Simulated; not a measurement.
Consider the substitution at a C–C bond: `B/C(O)=C/C` + `[OH][GaH][OH]` → `C[O][GaH][OH]` + `BC(=C)O`.

Calculated with an electronic-structure code (gas phase, PBE0-D4/def2-TZVP geometries, no zero-point term in ΔE). CBS: MP2 limit from def2 TZ/QZ plus the TZ coupled-cluster correction, frozen cores. DFT in def2-TZVPP. For Ga outer-core shells are correlated without core-valence functions, which leaves a few kJ/mol of doubt a bond. Scalar relativity is left out up to krypton. One conformer a species, not always the lowest.

```
             level  ΔE (kJ/mol)  difference from CCSD(T)/CBS
           PBE0-D4         81.4                          2.0
           ωB97X-V         74.7                         -4.7
           ωB97M-V         77.9                         -1.5
            B2PLYP         76.3                         -3.1
               PBE         80.0                          0.6
            r2SCAN         80.3                          0.9
              PBE0         81.1                          1.7
     HF/def2-TZVPP         66.3                        -13.1
    MP2/def2-TZVPP         84.2                          4.8
SCS-MP2/def2-TZVPP         77.1                         -2.3
   CCSD/def2-TZVPP         75.3                         -4.1
CCSD(T)/def2-TZVPP         76.3                         -3.1
     HF/def2-QZVPP         66.2                        -13.2
    MP2/def2-QZVPP         85.9                          6.5
     MP2/CBS(def2)         87.2                          7.8
    CCSD/CBS(def2)         78.4                         -1.0
       CCSD(T)/CBS         79.4                            0
```

Largest T1 diagnostic among the species: 0.015.

In def2-TZVPP, CCSD(T) changes the Hartree–Fock value by +10.1 kJ/mol (the triples alone add +1.0 kJ/mol) and MP2 changes it by +17.9 kJ/mol.

CCSD(T)/CBS has its own doubt, a few kJ/mol and more with outer-core shells, so smaller differences from it don't rank the levels.

Wall times of runs on species here (6 to 12 atoms): PBE0-D4/def2-TZVPP single point (4 runs), 1.1 to 15 s each on 2 to 4 threads; wB97M-V/def2-TZVPP single point (4 runs), 4 to 36 s each on 2 to 4 threads; CCSD(T)/def2-QZVPP single point, 30 s on one NVIDIA H100 GPU, with 2 threads; PBE0-D4/def2-TZVP vibrational analysis (3 runs), 31 s to 6.5 min each on 2 to 4 threads, plus one NVIDIA H100 GPU for one of the runs. They ran on various AMD EPYC, Arm Neoverse and Intel Xeon processors. The hosts and some GPUs were shared, and the program was a development build.
